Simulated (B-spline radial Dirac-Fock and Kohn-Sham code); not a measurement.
# Th⁶⁺: non-radiative channels of the 4p3/2 vacancy

System: the Th⁶⁺ ion in the configuration [Xe] 4f14 5d10 6s2 6p4.

Method: independent-particle rates on relativistic LDA orbitals of the hole state (multipoles up to L = 3, Coulomb Auger matrix elements, transition energies from Dirac-Fock). Computed with an atomic code on a B-spline grid. Kinetic energies are configuration averages from the vacuum level; the two-hole energies are estimated from single-hole states.

| transition | kinetic energy (eV) | width (meV) | share (%) |
| --- | --- | --- | --- |
| N3-N5O3 | – | 1400 | 18.1 |
| N3-N4O4 | 63.07 | 176 | 2.3 |
| N3-N4O5 | 69.96 | 274 | 3.5 |
| N3-N5O4 | 100.3 | 1190 | 15.4 |
| N3-N5O5 | 108.0 | 1440 | 18.7 |
| N3-N4P3 | 156.8 | 56.5 | 0.7 |
| N3-N5P1 | 163.0 | 239 | 3.1 |
| N3-N6N7 | 175.6 | 49.2 | 0.6 |
| N3-N5P2 | 184.1 | 154 | 2.0 |
| N3-N5P3 | 194.5 | 172 | 2.2 |
| N3-N6O1 | 227.2 | 82.0 | 1.1 |
| N3-N7O1 | 236.5 | 189 | 2.5 |
| N3-N7O2 | 300.0 | 156 | 2.0 |
| N3-N6O3 | – | 511 | 6.6 |
| N3-N7O3 | – | 622 | 8.1 |
| N3-O1O3 | – | 45.9 | 0.6 |
| N3-N6O5 | 444.2 | 81.0 | 1.0 |
| N3-O2O3 | – | 51.9 | 0.7 |
| N3-N7O5 | 453.6 | 107 | 1.4 |
| N3-O3O3 | – | 67.2 | 0.9 |
| N3-N6P3 | 530.9 | 47.2 | 0.6 |
| N3-N7P3 | 540.2 | 58.0 | 0.8 |
| N3-O3O4 | – | 79.3 | 1.0 |
| N3-O3O5 | – | 107 | 1.4 |

A dash stands for an energy that rests on an unreliable hole state.

Coster-Kronig rates are the weakest part of this model and often come out 1.5 to 2.5 times too large. Channels within a few eV of threshold rest on estimated energies and may be closed in reality. The listed channels hold 95 % of the non-radiative rate. Summed by principal shells, of 7.72 eV in all: NNO 81.7 %, NNP 11.1 %, NOO 5.1 %, NNN 1.2 %, NOP 0.9 %.
